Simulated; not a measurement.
All-electron atom: Pr+ in [Xe] 4f3 6s1. All-electron calculation, Dirac Kohn-Sham, XLYP, spin-unpolarised, spherical densities, finite nucleus; open shells fill j = l - 1/2 first; Fermi nuclear charge, rms radius 4.8919 fm. Program: a radial shooting solver on a logarithmic mesh with Libxc functionals.

Normalised radial functions P(r) = r R(r) (large component), r in bohr:

```
   r/bohr * 4d3/2, o 5p3/2, + 5d3/2 (the largest magnitude, 1.3, reaches the edge; | marks zero, & curves that meet)
 0.001835                             &
 0.002487                             &
 0.003371                             &
 0.004568                             &
 0.006192                             &
 0.008459                             &
  0.01146                             &o
  0.01554                             &o
  0.02106                             +*o
  0.02877                             +* o
  0.03899                             |+* o
  0.05284                             |+  &
  0.07161                             | +o   *
  0.09705                             |o +       *
   0.1326                          o  |  +           *
   0.1797                       o     |  +           *
   0.2435                        o    | +     *
     0.33                        *  + |o
   0.4509         *              +    |       o
   0.6111  *                     +    |       o
   0.8281      *                    +o|
    1.122                &            |    +
    1.521           o            *    |         +
    2.078              o             *|            +
    2.816                     o       *           +
    3.817                          o  *        +
    5.173                            o*    +
    7.067                             & +
    9.578                             &
    12.98                             &
```

4d3/2: eigenvalue -117.91 eV, 1 radial node at r = 0.298 bohr, <r> = 0.722 bohr, 90 % of the charge inside 1.09 bohr. 5p3/2: eigenvalue -26.216 eV, 3 radial nodes at r = 0.107, 0.315, 0.801 bohr, <r> = 1.80 bohr, 90 % of the charge inside 2.64 bohr. 5d3/2 (empty): eigenvalue -7.374 eV, 2 radial nodes at r = 0.288, 0.898 bohr, <r> = 2.90 bohr, 90 % of the charge inside 4.57 bohr.

The calculation behind this took 0.18 s of wall time on one thread (processor not recorded).
